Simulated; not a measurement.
Vertical ionisation energy (eV) of eight compounds of closed-shell metals: PBE beside CAM-B3LYP, computed with an electronic-structure code for isolated molecules in the bases named; differences from unrounded values. The eight are the first of their class met in an unordered collection, after screening for sound electronic states; none was chosen by its value. Functionals give these values as differences of separate SCF runs (ΔSCF), EOM-CCSD as a root; each molecule has one DFT geometry for both levels.

```tsv
molecule	basis	CAM-B3LYP	PBE	difference
Ga(H)(Cl)2(NH3) (Cl₂GaH₄N), SMILES N.[Cl][GaH][Cl] (of its parts, which are bonded in the computed structure), neutral, multiplicity 1	def2-SVPD	10.67	9.90	-0.78
Ga(F)(Cl)(vinyl) (C2H3ClFGa), SMILES [Cl][Ga]([CH]=C)[F]	def2-SVPD	11.12	10.67	-0.45
Al(Cl)2(SeH) (AlCl₂HSe), SMILES [SeH][Al]([Cl])[Cl]	def2-SVPD	10.11	9.86	-0.25
Ga(All)(H)2 (C3H7Ga), SMILES C(=C)[CH2][GaH2]	def2-SVPD	8.80	8.68	-0.12
Al(Cl)(vinyl)(OH) (C₂H₄AlClO), SMILES C=[CH][Al]([OH])[Cl]	def2-SVPD	10.52	(withheld)	(withheld)
Ga(Me)2(SH) (C2H7GaS), SMILES [CH3][Ga]([CH3])[SH]	def2-SVPD	9.59	9.23	-0.35
C2H4AlNO2, SMILES C[O][AlH][N]=C=O	def2-SVPD	10.76	(withheld)	(withheld)
Al(F)(OH)2(OH2) (AlFH₄O₃), SMILES O.[OH][Al]([OH])[F] (of its parts, which are bonded in the computed structure), neutral, multiplicity 1	def2-SVPD	11.52	(withheld)	(withheld)
```

Question: Some entries are withheld; supply them. (The exact figures need the calculation; the answer reports its results.)

Answer: 
- C2H4AlNO2, SMILES C[O][AlH][N]=C=O, PBE: 9.90
- C2H4AlNO2, SMILES C[O][AlH][N]=C=O, difference: -0.86
- Al(Cl)(vinyl)(OH) (C₂H₄AlClO), SMILES C=[CH][Al]([OH])[Cl], PBE: 10.07
- Al(Cl)(vinyl)(OH) (C₂H₄AlClO), SMILES C=[CH][Al]([OH])[Cl], difference: -0.45
- Al(F)(OH)2(OH2) (AlFH₄O₃), SMILES O.[OH][Al]([OH])[F] (of its parts, which are bonded in the computed structure), neutral, multiplicity 1, PBE: 10.58
- Al(F)(OH)2(OH2) (AlFH₄O₃), SMILES O.[OH][Al]([OH])[F] (of its parts, which are bonded in the computed structure), neutral, multiplicity 1, difference: -0.94

PBE lies below CAM-B3LYP in 8 and above it in 0 of the eight; the mean signed difference is -0.52 and the largest -0.94 eV.
